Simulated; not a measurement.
Reactions of CH6N2, SMILES `NCN`.

Computed with an electronic-structure code on PBE0-D4/def2-TZVP structures; ΔE is electronic, products minus reactants. CCSD(T)/CBS is the MP2 limit (def2-TZVPP, def2-QZVPP) plus CCSD(T) − MP2 in def2-TZVPP, frozen cores. This one scheme is used for every species, atoms too. DFT in def2-TZVPP. Open shells (•) are unrestricted, without spin–orbit coupling. Spin–orbit coupling would lower the free atoms: a little for C. For Ge outer-core shells are correlated without core-valence functions, so the limit isn't a true one: a few kJ/mol of doubt a bond, and 10 to 20 or more in all where bonds break to atoms. Scalar relativity is left out up to krypton. Each species was taken in one conformer, which may not be the lowest.

```
                                   reaction  r2SCAN-D4 (kJ/mol)  PBE0-D4 (kJ/mol)
           `NCN` → `[CH2]` (triplet) + `NN`                 495               512
              `NCN` + `NBO` → `NBOCN` + NH₃                   7                10
 `NCN` + `[OH][GeH3]` → `NC[O][GeH3]` + NH₃                  -9                -5
`NCN` + `O[SiH](O)F` → `NCO[SiH](O)F` + NH₃                  -2                 1
            `NCN` + `O=CO` → `NCOC=O` + NH₃                 -16               -10
                   `NCN` → C• + 6 H• + 2 N•                3127              3155
```

(1) Give the CCSD(T)/CBS values in the same order. (Estimate.)

Largest T1 diagnostic: 0.016, for `O=CO`.

Results:

(1) The calculation gave: 518, 8, -6, 2, -13, 3150 kJ/mol.

Wall-clock times of runs on species here (3 to 12 atoms): PBE0-D4/def2-TZVPP single point (12 runs), 0.4 to 4.1 s each; PBE0-D4/def2-TZVP vibrational analysis (10 runs), 1.9 s to 2.2 min each. They ran on 2 to 4 threads of various AMD EPYC, Arm Neoverse and Intel Xeon processors (where recorded). Some hosts were shared with other jobs. The program was a development build.
